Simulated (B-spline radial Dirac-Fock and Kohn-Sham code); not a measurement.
## Ra³⁸⁺: scattering cross sections and density moments

System: Ra³⁸⁺ in the configuration [Kr] 4d10 4f4.

Model: Dirac-Fock orbitals of the configuration average with a finite nucleus. Program: a radial B-spline solver.

```
Sum of ⟨r⟩                          : 10.75 bohr
Sum of ⟨r²⟩                         : 3.465 bohr²
Sum of ⟨1/r⟩                        : 671.65 per bohr
Langevin diamagnetic susceptibility : -2.74 × 10⁻⁶ cm³/mol
Lamb shielding (α²/3)Σ⟨1/r⟩         : 11920 ppm
```

Coherent scattering is the Thomson cross section weighted by f₀², without anomalous dispersion; incoherent scattering is Klein-Nishina weighted by S. The Lamb formula is the non-relativistic shielding expression. Electron correlation is left out. A dash stands where the photon energy is too low for the impulse approximation behind that column.

```
hν (keV)  coherent (b)  incoherent (b)  incoherent per electron (b)
       2          1641               –                            –
  8.0478          1364               –                            –
 17.4793         815.3           6.730                        0.135
      30         446.9           11.26                        0.225
      50         227.9           15.26                        0.305
     200         23.57           17.67                        0.353
     500         4.414           13.80                        0.276
    1000         1.167           10.36                        0.207
```

Incoherent scattering overtakes coherent scattering between 200 and 500 keV.

Values without a named source are computed, but for edge energies of neutral atoms, which are taken from tables.
